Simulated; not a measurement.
Calculated with an electronic-structure code (gas phase, PBE0-D4/def2-TZVP geometries, no zero-point term in ΔE). CBS: MP2 limit from def2 TZ/QZ plus the TZ coupled-cluster correction, frozen cores. This one scheme is used for every species. Functionals use def2-TZVPP. For Ge outer-core shells are correlated without core-valence functions, which leaves a few kJ/mol of doubt a bond. Scalar relativity is left out up to krypton. One conformer a species, not always the lowest.

Consider the substitution at a C–Ge bond: `F[SiH2][CH2][GeH3]` + `NBO` → `NBOC[SiH2]F` + GeH₄.

CCSD(T)/CBS gives +112.0 kJ/mol.

Q: Another level gave +97.2 kJ/mol. Which?
A. HF/def2-TZVPP
B. r2SCAN-D4/def2-TZVPP
C. MP2/def2-TZVPP
D. SCS-MP2/def2-TZVPP

A: A. HF/def2-TZVPP 97.2, r2SCAN-D4 105.5, MP2/def2-TZVPP 119.0, SCS-MP2/def2-TZVPP 111.0 kJ/mol.

Largest T1 diagnostic among the species: 0.012.

From PBE to PBE0 (25 % exact exchange), in def2-TZVPP and without D4, ΔE moves by +4.2 kJ/mol. In def2-TZVPP, CCSD(T) changes the Hartree–Fock value by +11.6 kJ/mol (the triples alone add +0.5 kJ/mol) and MP2 changes it by +21.8 kJ/mol.

CCSD(T)/CBS has its own doubt, a few kJ/mol and more with outer-core shells, so smaller differences from it don't rank the levels.

Wall-clock times of runs on species here: PBE0-D4/def2-TZVP vibrational analysis (3 runs), 17 s to 2.2 min each. They ran on 2 to 4 threads (processor not recorded). Development build of the program.
